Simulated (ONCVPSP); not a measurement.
# PBEsol ONCV dataset for strontium, non-relativistic all-electron reference.

```
Element                 : Sr (Z = 38)
Generator               : ONCVPSP 4.0.1
Type                    : optimised norm-conserving Vanderbilt (ONCV)
Functional              : PBEsol
Relativity              : non-relativistic
Frozen core             : [Ar] 3d10
Valence charge          : 10
Reference configuration : 4s2 4p6 5s2
Partial waves           : 4s+5s: rc 2.70 bohr, ncon 5, nbas 9, qcut 5.5 1/bohr, 2 projectors; 4p: rc 1.75 bohr, ncon 4, nbas 8, qcut 4 1/bohr, 2 projectors, debl 2.3 Ha; d scattering state at 0.02 Ha: rc 2.20 bohr, ncon 4, nbas 7, qcut 3.9 1/bohr, 3 projectors, debl 3.2 Ha
Local potential         : polynomial inside 1.10 bohr (lpopt 1, dvloc0 0 Ha)
Core correction         : Teter function, fcfact 2.25, rcfact 1.2
```

In the d channel the program set the typed energies aside and used 0.050, 3.250, 6.450 Ha.

All-electron outer shells of the reference configuration (PBEsol, non-relativistic, ld1.x):

```tsv
shell	level (eV)	outermost node (bohr)	outermost maximum (bohr)
4s	-39.57	0.61	1.22
4p	-22.92	0.62	1.33
5s	-3.49	1.68	3.76
```

Estimate the cutoffs (Ha) at which the residual kinetic energy of the hardest occupied pseudo-wave falls to 1 and 0.1 mHa per electron.

8.6 Ha and 57 Ha. The cutoffs count occupied waves only; projector 2 of the d channel, the hardest unoccupied one, needs 24 Ha at the loose tolerance.

What does a ghost test show?

No bound ghost flagged; GHOST(+) flagged for s at 72.9 eV.

Tests: 4s2 4p6 5s1; 4s2 4p6 5s0; 4s2 4p6 5s1.5; 4s2 4p6 4d1 5s1. Which has the largest error in its energy relative to the reference configuration, and how large is it?

4s2 4p6 4d1 5s1, with -2.8 meV (all-electron minus pseudo) on +2.06 eV.

The ONCVPSP run behind this took 8.3 s on one thread (processor not recorded).
